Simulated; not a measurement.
Reaction (redistribution): `CNBOCF` + `[OH][Hf]([F])([Cl])[Cl]` → `FBOCF` + `C[NH][Hf]([OH])([Cl])[Cl]`

Calculated with an electronic-structure code (gas phase, PBE0-D4/def2-TZVP geometries, no zero-point term in ΔE). CBS: MP2 limit from def2 TZ/QZ plus the TZ coupled-cluster correction, frozen cores. Functionals use def2-TZVPP. B3LYP here is the variant with VWN-RPA as its local correlation; programs differ in this. def2 core potentials past Kr. For Hf outer-core shells are correlated without core-valence functions, which leaves a few kJ/mol of doubt a bond. Each species was taken in one conformer, which may not be the lowest.

`CNBOCF`:

Cartesian coordinates in Å:
```
C 1.664 0.593 1.178
N 0.500 0.115 0.472
B -0.191 0.826 -0.506
O -1.283 0.313 -1.188
C -1.627 -1.008 -1.105
F -2.030 -1.342 0.178
H 1.473 0.694 2.251
H 1.940 1.574 0.791
H 2.520 -0.075 1.047
H 0.142 -0.768 0.802
H 0.149 1.932 -0.807
H -0.782 -1.665 -1.345
H -2.475 -1.190 -1.767
```

`[OH][Hf]([F])([Cl])[Cl]`:

Cartesian coordinates in Å:
```
O 0.592 -1.089 0.786
Hf -0.216 0.263 -0.254
F -1.591 -0.511 -1.303
Cl 1.376 1.228 -1.679
Cl -1.152 1.892 1.148
H 0.990 -1.783 1.302
```

`FBOCF`:

```xyz
8

F     2.337    0.847   -0.546
B     1.065    0.756   -0.217
O     0.488   -0.463   -0.307
C    -0.829   -0.650    0.083
F    -0.859   -1.053    1.386
H     0.461    1.730    0.126
H    -1.407    0.277    0.006
H    -1.256   -1.445   -0.530
```

`C[NH][Hf]([OH])([Cl])[Cl]`:

Cartesian coordinates in Å:
```
C -0.276 0.279 -1.715
N 0.674 0.114 -0.632
Hf 0.426 -0.213 1.329
O -1.456 -0.284 1.588
Cl 1.446 1.556 2.522
Cl 1.503 -2.240 1.896
H -0.182 1.259 -2.195
H -1.294 0.198 -1.329
H -0.154 -0.490 -2.486
H 1.627 0.185 -0.972
H -2.314 -0.364 1.993
```

| level | ΔE (kJ/mol) | difference from CCSD(T)/CBS |
| --- | --- | --- |
| PBE-D4 | 85.7 | 7.3 |
| r2SCAN-D4 | 85.5 | 7.1 |
| PBE0-D4 | 82.7 | 4.3 |
| B3LYP-D4 | 82.7 | 4.3 |
| ωB97X-V | 86.6 | 8.2 |
| ωB97M-V | 85.0 | 6.6 |
| B2PLYP | 80.4 | 2.0 |
| PBE | 86.4 | 8.0 |
| r2SCAN | 85.9 | 7.5 |
| PBE0 | 83.6 | 5.2 |
| B3LYP | 83.8 | 5.4 |
| HF/def2-TZVPP | 75.3 | -3.1 |
| MP2/def2-TZVPP | 72.2 | -6.2 |
| SCS-MP2/def2-TZVPP | 72.8 | -5.6 |
| CCSD/def2-TZVPP | 74.3 | -4.1 |
| CCSD(T)/def2-TZVPP | 74.3 | -4.1 |
| HF/def2-QZVPP | 76.2 | -2.2 |
| MP2/def2-QZVPP | 74.9 | -3.5 |
| SCS-MP2/def2-QZVPP | 75.4 | -3.0 |
| HF/CBS(def2) | 76.3 | -2.1 |
| MP2/CBS(def2) | 76.4 | -2.0 |
| CCSD/CBS(def2) | 78.5 | 0.1 |
| CCSD(T)/CBS | 78.4 | 0 |

Largest T1 diagnostic among the species: 0.015.

CCSD(T)/CBS has its own doubt, a few kJ/mol and more with outer-core shells, so smaller differences from it don't rank the levels.

Wall-clock times of runs on species here (6 to 13 atoms): PBE-D4/def2-TZVPP single point (4 runs), 1.8 to 7.5 s each on 2 to 4 threads, plus one NVIDIA H100 GPU for one of the runs; CCSD(T)/def2-QZVPP single point, 8.5 s on one NVIDIA H100 GPU, with 2 threads; wB97M-V/def2-TZVPP single point (4 runs), 6 to 18 s each on 2 to 4 threads, plus one NVIDIA H100 GPU for one of the runs; PBE0-D4/def2-TZVP vibrational analysis (3 runs), 2.3 to 2.9 min each on 2 threads, plus one NVIDIA H100 GPU for one of the runs. They ran on various AMD EPYC, Arm Neoverse and Intel Xeon processors (where recorded). Some hosts and some GPUs were shared with other jobs. The program was a development build.
